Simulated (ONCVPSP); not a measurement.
# Configuration tests for Pa (ONCV)

- Element: Pa
- Generator: ONCVPSP 4.0.1
- Type: optimised norm-conserving Vanderbilt (ONCV)
- Functional: LDA (Perdew-Zunger)
- Relativity: scalar-relativistic
- Frozen core: [Xe] 4f14 5d10
- Valence charge: 13
- Reference configuration: 5f2 6s2 6p6 6d1 7s2
- Partial waves: 6s+7s: rc 2.40 bohr, ncon 4, nbas 7, qcut 5.3 1/bohr, 2 projectors; 6p: rc 3.20 bohr, ncon 4, nbas 8, qcut 3.7 1/bohr, 2 projectors, debl 3.3 Ha; 6d: rc 4.00 bohr, ncon 4, nbas 9, qcut 3.5 1/bohr, 3 projectors, debl 3.8 Ha; 5f: rc 1.85 bohr, ncon 5, nbas 9, qcut 10.3 1/bohr, local
- Local potential: the f channel
- Core correction: Teter function, fcfact 4.75, rcfact 1.6

Energies are relative to the spin-unpolarised reference configuration 5f2 6s2 6p6 6d1 7s2; without spin polarisation the order of configurations can differ from experiment. Not all tests gave a result: 1 of 4 tests not solved or not reliable.

```csv
valence configuration,charge,ΔE all-electron (eV),error AE − PS (meV)
5f2 6s2 6p6 6d1 7s1,+1,6.806,-15
5f2 6s2 6p6 6d1 7s0,+2,18.923,-78
5f1 6s2 6p6 6d2 7s1,+1,8.286,-159
```

Levels in the configuration 5f1 6s2 6p6 6d2 7s1:

```tsv
level	all-electron (eV)	pseudo (eV)
5f	-11.458	-11.918
6s	-54.776	-55.384
6p	-30.678	-31.209
6d	-8.988	-9.070
7s	-9.924	-10.083
```

Note: ghosts flagged at negative energy: s at -149.0 eV; GHOST(+) flagged for p at 23.4 eV, d at 118.9 eV, d at 207.4 eV. A true bound ghost makes a file unfit for plane-wave use.

The ONCVPSP run behind this took 6.9 s of wall time on one thread (processor not recorded).
